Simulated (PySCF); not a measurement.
PySCF job for C₂H₆N, SMILES C[CH]N, multiplicity 2, PBE/def2-TZVPD. Geometry optimised at r2SCAN-D4/def2-TZVP. The isomer is the one that the SMILES or the coordinates give; other isomers of the formula were not compared. The values are those of a single conformer.

```python
import numpy as np
from pyscf import gto, scf, dft, lo
from pyscf.data import radii
from pyscf.prop.polarizability import uks as pol

mol = gto.M(
    atom='''
    C    -1.23604719    0.21522114    0.07303448
    C     0.04723906   -0.52828634    0.09263113
    N     1.21426130    0.19813401   -0.17859046
    H    -2.06284917   -0.42596816    0.38249217
    H    -1.21079620    1.07432469    0.75539698
    H    -1.48139061    0.61464872   -0.92552945
    H     0.07309372   -1.56480792   -0.22605054
    H     1.24482412    1.10325201    0.27411515
    H     2.07013794   -0.30999630   -0.00428467
    ''',
    basis='def2-TZVPD',
    charge=0,
    spin=1,
    max_memory=1600,
    verbose=4,
)
mf = dft.UKS(mol, xc='pbe').density_fit(auxbasis='def2-universal-jkfit')
mf.grids.level = 3
mf.conv_tol = 1e-10
mf.max_cycle = 100
mf.kernel()
fine, coarse = mf.grids, dft.Grids(mol).set(level=1).build(with_non0tab=True)
for _ in range(3):  # follow internal instabilities
    mf.grids = coarse
    mo, _, stable, _ = mf.stability(return_status=True, nroots=4)
    mf.grids = fine
    if stable:
        break
    mf.kernel(mf.make_rdm1(mo, mf.mo_occ))
mf.analyze()

# [left out here: the lines that compute and print the populations, bond orders and multipoles]
```

Program output:

```
PySCF version 2.14.0

[INPUT] verbose = 4
[INPUT] num. atoms = 9
[INPUT] num. electrons = 25
[INPUT] charge = 0
[INPUT] spin (= nelec alpha-beta = 2S) = 1
[INPUT] symmetry False subgroup None
[INPUT] Mole.unit = angstrom
[INPUT] Symbol           X                Y                Z      unit          X                Y                Z       unit  Magmom
[INPUT]  1 C     -1.236047190000   0.215221140000   0.073034480000 AA   -2.335790666138   0.406709010817   0.138015164850 Bohr   0.0
[INPUT]  2 C      0.047239060000  -0.528286340000   0.092631130000 AA    0.089268885782  -0.998316497949   0.175047466309 Bohr   0.0
[INPUT]  3 N      1.214261300000   0.198134010000  -0.178590460000 AA    2.294621300658   0.374419014862  -0.337487057860 Bohr   0.0
[INPUT]  4 H     -2.062849170000  -0.425968160000   0.382492170000 AA   -3.898219967586  -0.804963160185   0.722805446091 Bohr   0.0
[INPUT]  5 H     -1.210796200000   1.074324690000   0.755396980000 AA   -2.288073210664   2.030179432958   1.427493407524 Bohr   0.0
[INPUT]  6 H     -1.481390610000   0.614648720000  -0.925529450000 AA   -2.799422536402   1.161517743614  -1.748997180719 Bohr   0.0
[INPUT]  7 H      0.073093720000  -1.564807920000  -0.226050540000 AA    0.138127112226  -2.957058406350  -0.427173610910 Bohr   0.0
[INPUT]  8 H      1.244824120000   1.103252010000   0.274115150000 AA    2.352376660053   2.084844145276   0.518002560094 Bohr   0.0
[INPUT]  9 H      2.070137940000  -0.309996300000  -0.004284670000 AA    3.911993746671  -0.585808106629  -0.008096852834 Bohr   0.0

nuclear repulsion = 76.45315824789
number of shells = 69
number of NR pGTOs = 222
number of NR cGTOs = 165
basis = def2-TZVPD
ecp = {}


[settings echo left out]
init E= -134.439719586301
  alpha nocc = 13  HOMO = -0.152893966709133  LUMO = -0.024364584096862
  beta  nocc = 12  HOMO = -0.344658282861094  LUMO = -0.152893966709144

WARN: HOMO -0.152893966709133 >= LUMO -0.152893966709144

cycle= 1 E= -134.329983006372  delta_E= 0.11  |g|= 0.341  |ddm|=  1.7
  alpha nocc = 13  HOMO = -0.0284173782992525  LUMO = 0.0179713854627668
  beta  nocc = 12  HOMO = -0.175468812247729  LUMO = 0.0101467339877846
  HOMO = -0.0284173782993  LUMO = 0.0101467339878  gap/eV = 1.04938
cycle= 2 E= -134.228372850877  delta_E= 0.102  |g|= 0.562  |ddm|= 3.54
  alpha nocc = 13  HOMO = -0.110219509809237  LUMO = -0.00804075873673675
  beta  nocc = 12  HOMO = -0.265793017724281  LUMO = -0.0562757227484916
  HOMO = -0.110219509809  LUMO = -0.0562757227485  gap/eV = 1.46789
cycle= 3 E= -134.39181647748  delta_E= -0.163  |g|= 0.0438  |ddm|= 3.09
  alpha nocc = 13  HOMO = -0.106210929114237  LUMO = -0.0056974859452933
  beta  nocc = 12  HOMO = -0.253702607410332  LUMO = -0.0496442428112793
  HOMO = -0.106210929114  LUMO = -0.0496442428113  gap/eV = 1.53926
cycle= 4 E= -134.392234465968  delta_E= -0.000418  |g|= 0.0341  |ddm|= 0.0843
  alpha nocc = 13  HOMO = -0.107414163727849  LUMO = -0.00618097954405079
  beta  nocc = 12  HOMO = -0.257247247014231  LUMO = -0.0488936788038856
  HOMO = -0.107414163728  LUMO = -0.0488936788039  gap/eV = 1.59242
cycle= 5 E= -134.392739020095  delta_E= -0.000505  |g|= 0.00936  |ddm|= 0.0312
  alpha nocc = 13  HOMO = -0.108336111102322  LUMO = -0.00624149376788153
  beta  nocc = 12  HOMO = -0.256807524572363  LUMO = -0.0491502648114377
  HOMO = -0.108336111102  LUMO = -0.0491502648114  gap/eV = 1.61053
cycle= 6 E= -134.392772683277  delta_E= -3.37e-05  |g|= 0.00331  |ddm|= 0.0239
  alpha nocc = 13  HOMO = -0.107951918961643  LUMO = -0.00626937032770326
  beta  nocc = 12  HOMO = -0.25676631323876  LUMO = -0.0484847390815411
  HOMO = -0.107951918962  LUMO = -0.0484847390815  gap/eV = 1.61818
cycle= 7 E= -134.392777769112  delta_E= -5.09e-06  |g|= 0.00116  |ddm|= 0.00844
  alpha nocc = 13  HOMO = -0.108122420421186  LUMO = -0.0062482649318816
  beta  nocc = 12  HOMO = -0.256730987168414  LUMO = -0.0484921056211398
  HOMO = -0.108122420421  LUMO = -0.0484921056211  gap/eV = 1.62262
cycle= 8 E= -134.392778455654  delta_E= -6.87e-07  |g|= 0.000254  |ddm|= 0.00411
  alpha nocc = 13  HOMO = -0.108118334491873  LUMO = -0.00624507488442081
  beta  nocc = 12  HOMO = -0.25671866066207  LUMO = -0.048468376627568
  HOMO = -0.108118334492  LUMO = -0.0484683766276  gap/eV = 1.62316
cycle= 9 E= -134.392778497234  delta_E= -4.16e-08  |g|= 4.56e-05  |ddm|= 0.000612
  alpha nocc = 13  HOMO = -0.108116519712983  LUMO = -0.00624155282469654
  beta  nocc = 12  HOMO = -0.256716329067434  LUMO = -0.0484645313305343
  HOMO = -0.108116519713  LUMO = -0.0484645313305  gap/eV = 1.62321
cycle= 10 E= -134.392778499068  delta_E= -1.83e-09  |g|= 1.15e-05  |ddm|= 0.000155
  alpha nocc = 13  HOMO = -0.108115677262123  LUMO = -0.00624141295014914
  beta  nocc = 12  HOMO = -0.256717049454476  LUMO = -0.0484641385525357
  HOMO = -0.108115677262  LUMO = -0.0484641385525  gap/eV = 1.62320
cycle= 11 E= -134.392778499155  delta_E= -8.74e-11  |g|= 4.92e-06  |ddm|= 2.96e-05
[...]
pop of  0 C 4f-2      0.00012 | 0.00011
pop of  0 C 4f-1      0.00034 | 0.00031
pop of  0 C 4f+0      0.00023 | 0.00019
pop of  0 C 4f+1      0.00009 | 0.00005
pop of  0 C 4f+2      0.00012 | 0.00004
pop of  0 C 4f+3      0.00002 | 0.00002
pop of  1 C 1s        0.99992 | 0.99993
pop of  1 C 2s        0.54065 | 0.48518
pop of  1 C 3s        0.00291 | 0.00127
pop of  1 C 4s        0.00031 | 0.00015
pop of  1 C 5s        0.00034 | 0.00016
pop of  1 C 6s        0.00027 | 0.00013
pop of  1 C 2px       0.46136 | 0.44399
pop of  1 C 2py       0.52985 | 0.50673
pop of  1 C 2pz       0.89103 | 0.23947
pop of  1 C 3px       0.00177 | 0.00168
pop of  1 C 3py       0.00150 | 0.00155
pop of  1 C 3pz       0.00432 | 0.00106
pop of  1 C 4px       0.00043 | 0.00044
pop of  1 C 4py       0.00024 | 0.00025
pop of  1 C 4pz       0.00015 | 0.00020
pop of  1 C 3dxy      0.00064 | 0.00065
pop of  1 C 3dyz      0.00196 | 0.00080
pop of  1 C 3dz^2     0.00077 | 0.00130
pop of  1 C 3dxz      0.00122 | 0.00087
pop of  1 C 3dx2-y2    0.00033 | 0.00021
pop of  1 C 4dxy      0.00013 | 0.00013
pop of  1 C 4dyz      0.00165 | 0.00006
pop of  1 C 4dz^2     0.00041 | 0.00001
pop of  1 C 4dxz      0.00044 | 0.00023
pop of  1 C 4dx2-y2    0.00047 | 0.00043
pop of  1 C 5dxy      0.00011 | 0.00011
pop of  1 C 5dyz      0.00247 | 0.00006
pop of  1 C 5dz^2     0.00053 | 0.00002
pop of  1 C 5dxz      0.00078 | 0.00041
pop of  1 C 5dx2-y2    0.00022 | 0.00017
pop of  1 C 4f-3      0.00034 | 0.00026
pop of  1 C 4f-2      0.00003 | 0.00003
pop of  1 C 4f-1      0.00009 | 0.00023
pop of  1 C 4f+0      0.00022 | 0.00024
pop of  1 C 4f+1      0.00010 | 0.00022
pop of  1 C 4f+2      0.00005 | 0.00005
pop of  1 C 4f+3      0.00001 | 0.00001
pop of  2 N 1s        0.99994 | 0.99995
pop of  2 N 2s        0.65696 | 0.64244
pop of  2 N 3s        0.00288 | 0.00135
pop of  2 N 4s        0.00056 | 0.00039
pop of  2 N 5s        0.00029 | 0.00007
pop of  2 N 6s        0.00017 | 0.00006
pop of  2 N 2px       0.59566 | 0.59994
pop of  2 N 2py       0.62045 | 0.61185
pop of  2 N 2pz       0.90150 | 0.74496
pop of  2 N 3px       0.00106 | 0.00102
pop of  2 N 3py       0.00139 | 0.00118
pop of  2 N 3pz       0.00631 | 0.00340
pop of  2 N 4px       0.00013 | 0.00014
pop of  2 N 4py       0.00014 | 0.00014
pop of  2 N 4pz       0.00017 | 0.00020
pop of  2 N 3dxy      0.00047 | 0.00048
pop of  2 N 3dyz      0.00141 | 0.00112
pop of  2 N 3dz^2     0.00109 | 0.00148
pop of  2 N 3dxz      0.00146 | 0.00065
pop of  2 N 3dx2-y2    0.00023 | 0.00015
pop of  2 N 4dxy      0.00011 | 0.00011
pop of  2 N 4dyz      0.00053 | 0.00002
pop of  2 N 4dz^2     0.00015 | 0.00009
pop of  2 N 4dxz      0.00069 | 0.00013
pop of  2 N 4dx2-y2    0.00024 | 0.00019
pop of  2 N 5dxy      0.00013 | 0.00013
pop of  2 N 5dyz      0.00160 | 0.00009
pop of  2 N 5dz^2     0.00038 | 0.00004
pop of  2 N 5dxz      0.00162 | 0.00017
pop of  2 N 5dx2-y2    0.00020 | 0.00013
pop of  2 N 4f-3      0.00039 | 0.00038
pop of  2 N 4f-2      0.00001 | 0.00000
pop of  2 N 4f-1      0.00010 | 0.00012
pop of  2 N 4f+0      0.00028 | 0.00027
pop of  2 N 4f+1      0.00010 | 0.00013
pop of  2 N 4f+2      0.00006 | 0.00006
pop of  2 N 4f+3      0.00001 | 0.00000
pop of  3 H 1s        0.43332 | 0.43100
pop of  3 H 2s        0.00181 | 0.00168
pop of  3 H 3s        0.00120 | 0.00119
pop of  3 H 2px       0.00031 | 0.00021
pop of  3 H 2py       0.00013 | 0.00010
pop of  3 H 2pz       0.00005 | 0.00004
pop of  3 H 3px       0.00029 | 0.00012
pop of  3 H 3py       0.00022 | 0.00021
pop of  3 H 3pz       0.00023 | 0.00014
pop of  4 H 1s        0.44916 | 0.43139
pop of  4 H 2s        0.00164 | 0.00152
pop of  4 H 3s        0.00118 | 0.00112
pop of  4 H 2px       0.00016 | 0.00008
pop of  4 H 2py       0.00022 | 0.00018
pop of  4 H 2pz       0.00014 | 0.00014
pop of  4 H 3px       0.00031 | 0.00027
pop of  4 H 3py       0.00055 | 0.00011
pop of  4 H 3pz       0.00022 | 0.00011
pop of  5 H 1s        0.47246 | 0.40989
pop of  5 H 2s        0.00210 | 0.00151
pop of  5 H 3s        0.00138 | 0.00118
pop of  5 H 2px       0.00021 | 0.00022
pop of  5 H 2py       0.00035 | 0.00012
pop of  5 H 2pz       0.00024 | 0.00026
pop of  5 H 3px       0.00033 | 0.00036
pop of  5 H 3py       0.00061 | 0.00023
pop of  5 H 3pz       0.00049 | 0.00004
pop of  6 H 1s        0.43159 | 0.44860
pop of  6 H 2s        0.00235 | 0.00191
pop of  6 H 3s        0.00131 | 0.00121
pop of  6 H 2px       0.00028 | 0.00016
pop of  6 H 2py       0.00042 | 0.00038
pop of  6 H 2pz       0.00289 | 0.00024
pop of  6 H 3px       0.00043 | 0.00036
pop of  6 H 3py       0.00026 | 0.00014
pop of  6 H 3pz       0.00159 | 0.00022
pop of  7 H 1s        0.37981 | 0.37755
pop of  7 H 2s        0.00238 | 0.00211
pop of  7 H 3s        0.00198 | 0.00196
pop of  7 H 2px       0.00019 | 0.00007
pop of  7 H 2py       0.00051 | 0.00051
pop of  7 H 2pz       0.00334 | 0.00173
pop of  7 H 3px       0.00039 | 0.00035
pop of  7 H 3py       0.00031 | 0.00014
pop of  7 H 3pz       0.00186 | 0.00057
pop of  8 H 1s        0.37506 | 0.37538
pop of  8 H 2s        0.00267 | 0.00225
pop of  8 H 3s        0.00202 | 0.00200
pop of  8 H 2px       0.00047 | 0.00037
pop of  8 H 2py       0.00018 | 0.00020
pop of  8 H 2pz       0.00291 | 0.00186
pop of  8 H 3px       0.00041 | 0.00011
pop of  8 H 3py       0.00036 | 0.00034
pop of  8 H 3pz       0.00106 | 0.00064
In total            13.00000 | 12.00000
 [note: PySCF takes these on meta-Lowdin orbitals]
 ** Mulliken atomic charges   ( Nelec_alpha | Nelec_beta ) **
charge of  0C =     -0.36028  (     3.16677      3.19351 )
charge of  1C =     -0.13673  (     3.44803      2.68870 )
charge of  2N =     -0.41192  (     3.79889      3.61303 )
charge of  3H =      0.12775  (     0.43755      0.43470 )
charge of  4H =      0.11150  (     0.45358      0.43492 )
charge of  5H =      0.10802  (     0.47817      0.41381 )
charge of  6H =      0.10568  (     0.44111      0.45321 )
charge of  7H =      0.22426  (     0.39076      0.38498 )
charge of  8H =      0.23172  (     0.38514      0.38314 )
Dipole moment(X, Y, Z, Debye):  0.72493,  0.30612,  0.46790
Mulliken charges [-0.6137 -0.1858 -0.3102  0.1928  0.2174  0.161   0.1929  0.1756  0.17  ] spin [-0.0172  0.7822  0.1679 -0.0028  0.0173  0.0515 -0.0091  0.0091  0.0011]
lowdin charges [-0.1563 -0.2829  0.016   0.0646  0.0662  0.0699  0.0786  0.073   0.0708] spin [0.0982 0.57   0.2287 0.0016 0.0117 0.0343 0.0336 0.0131 0.0088]
meta_lowdin charges [-0.3603 -0.1367 -0.4119  0.1278  0.1115  0.108   0.1057  0.2243  0.2317] spin [-0.0267  0.7593  0.1859  0.0029  0.0187  0.0644 -0.0121  0.0058  0.002 ]
bond order C1-C2: Mayer 0.963, Wiberg (Lowdin) 1.497
bond order C1-N3: Mayer 0.055, Wiberg (Lowdin) 0.331
bond order C2-N3: Mayer 1.218, Wiberg (Lowdin) 1.871
bond order C1-H4: Mayer 0.983, Wiberg (Lowdin) 0.877
bond order C2-H4: Mayer 0.010, Wiberg (Lowdin) 0.184
bond order C1-H5: Mayer 0.945, Wiberg (Lowdin) 0.869
bond order C2-H5: Mayer 0.014, Wiberg (Lowdin) 0.184
bond order H4-H5: Mayer 0.058, Wiberg (Lowdin) 0.116
bond order C1-H6: Mayer 0.965, Wiberg (Lowdin) 0.866
bond order C2-H6: Mayer 0.076, Wiberg (Lowdin) 0.186
bond order H4-H6: Mayer 0.042, Wiberg (Lowdin) 0.115
bond order H5-H6: Mayer 0.051, Wiberg (Lowdin) 0.114
bond order C1-H7: Mayer -0.003, Wiberg (Lowdin) 0.168
bond order C2-H7: Mayer 1.005, Wiberg (Lowdin) 0.862
bond order N3-H7: Mayer 0.010, Wiberg (Lowdin) 0.187
bond order C2-H8: Mayer 0.009, Wiberg (Lowdin) 0.196
bond order N3-H8: Mayer 0.960, Wiberg (Lowdin) 0.998
bond order C2-H9: Mayer 0.014, Wiberg (Lowdin) 0.199
bond order N3-H9: Mayer 0.979, Wiberg (Lowdin) 1.011
bond order H8-H9: Mayer -0.003, Wiberg (Lowdin) 0.113
dipole / D [0.7249 0.3061 0.4679] traceless quadrupole (Buckingham) / D A [[ 3.3298  0.0752  1.6356]
 [ 0.0752  1.1089  2.3182]
 [ 1.6356  2.3182 -4.4387]]
ESP charges [-0.4111 -0.1979 -0.6121  0.1211  0.142   0.1516  0.1803  0.3257  0.3005]
Isotropic polarizability 41.4360731122
Polarizability anisotropy 10.0395812725
 [note: both in bohr^3. PySCF takes this anisotropy from the diagonal elements only, so it depends on the axes; the off-diagonal elements (xy 0.26, xz -0.37, yz -2.07) make the rotationally invariant anisotropy larger]
```

The calculation finished and met its thresholds.

Cost: very roughly 4 core-minutes.
